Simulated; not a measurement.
Consider the substitution at a C–O bond: `C[O][W]([NH2])(=[S])=[S]` + `[CH3][In]([NH2])[OH]` → `C[O][In]([CH3])[NH2]` + `[NH2][W]([OH])(=[S])=[S]`.

Gas-phase electronic energies from the program, PBE0-D4/def2-TZVP geometries. CBS: MP2 limit from def2 TZ/QZ plus the TZ coupled-cluster correction, frozen cores. DFT in def2-TZVPP. HSE06 is defined as in plane-wave codes. Elements past krypton have def2 core potentials. For In, W outer-core shells are correlated without core-valence functions, which leaves a few kJ/mol of doubt a bond. One conformer a species, not always the lowest.

```
             level  ΔE (kcal/mol)  difference from CCSD(T)/CBS
            PBE-D4            4.3                         -0.1
            B97M-V            4.1                         -0.3
           PBE0-D4            4.3                         -0.1
            B2PLYP            4.9                          0.5
               PBE            4.1                         -0.3
            r2SCAN            4.1                         -0.3
           r2SCAN0            4.0                         -0.4
             HSE06            4.0                         -0.4
      MP2/def2-SVP            5.1                          0.7
     HF/def2-TZVPP            4.5                          0.1
   CCSD/def2-TZVPP            4.5                          0.1
CCSD(T)/def2-TZVPP            4.7                          0.3
SCS-MP2/def2-QZVPP            5.1                          0.7
      HF/CBS(def2)            4.5                          0.1
     MP2/CBS(def2)            5.3                          0.9
    CCSD/CBS(def2)            4.2                         -0.2
       CCSD(T)/CBS            4.4                            0
```

Largest T1 diagnostic among the species: 0.022, so the coupled-cluster value is less sure than usual.

Leaving LDA and LC-ωPBE aside and taking each functional with its dispersion term where it has one, the values, not all of them listed here, spread over 0.8 kcal/mol, from ωB97M-V to B2PLYP.

CCSD(T)/CBS has its own doubt, a few kJ/mol and more with outer-core shells, so smaller differences from it don't rank the levels.

Wall times of runs on species here (8 to 13 atoms): PBE-D4/def2-TZVPP single point (4 runs), 1.6 to 5.5 s each on 2 to 8 threads, plus one NVIDIA H100 GPU for one of the runs; wB97M-V/def2-TZVPP single point (4 runs), 7 to 17 s each on 2 to 8 threads, plus one NVIDIA H100 GPU for one of the runs; MP2/def2-QZVPP single point (4 runs), 11 to 47 s each on 2 to 8 threads, plus one NVIDIA H100 GPU for one of the runs; CCSD(T)/def2-TZVPP single point (4 runs), 18 s to 10 min each on 2 to 8 threads, plus one NVIDIA H100 GPU for one of the runs. They ran on various AMD EPYC and Arm Neoverse processors. The hosts and some GPUs were shared with other jobs. The program was a development build.
